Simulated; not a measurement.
Results of a calculation; reference values are marked as such.
Effect of the nuclear size on neutral dubnium, [Rn] 5f14 6d3 7s2. Code: a radial shooting solver on a logarithmic mesh with Libxc functionals. Model: Dirac Kohn-Sham, BLYP, spin-unpolarised, spherical densities, finite nucleus; open shells fill j = l - 1/2 first; Fermi nuclear charge, rms radius 5.96 fm. The rms radius is varied about that value; shifts are against it.

rms radius (fm)  total energy shift (eV)  density at nucleus (e/bohr^3)  1s1/2 shift (meV)  2s1/2 shift (meV)  6s1/2 shift (meV)  6p1/2 shift (meV)  7s1/2 shift (meV)  6d3/2 shift (meV)  7p1/2 (empty) shift (meV)
4.9229                              -430                      2.182e+07            -158000             -31000               -122              -7.32              -9.15               5.53                       1.33
5.5963                              -153                      1.973e+07             -56300             -11000              -43.3              -2.62              -3.25               1.96                      0.471
5.9599                                 0                      1.879e+07              0.000              0.000              0.000              0.000              0.000              0.000                      0.000
6.5499                               252                      1.744e+07              93000              18200               71.3               4.36               5.36              -3.24                     -0.776
6.9552                               429                      1.664e+07             158000              30900                121               7.43               9.09              -5.51                      -1.32

Slopes of the eigenvalues against <r^2> in GHz/fm^2, as finite differences over the two radii next to the reference (eigenvalue slopes, not the field-shift constants of lines): 1s1/2 3120000, 2s1/2 609000, 6s1/2 2390, 6p1/2 146, 7s1/2 180, 6d3/2 -109, 7p1/2 (empty) -26.0.

Cost: 5 timed runs behind this took 0.26 s of wall time each, on one thread (processor not recorded).
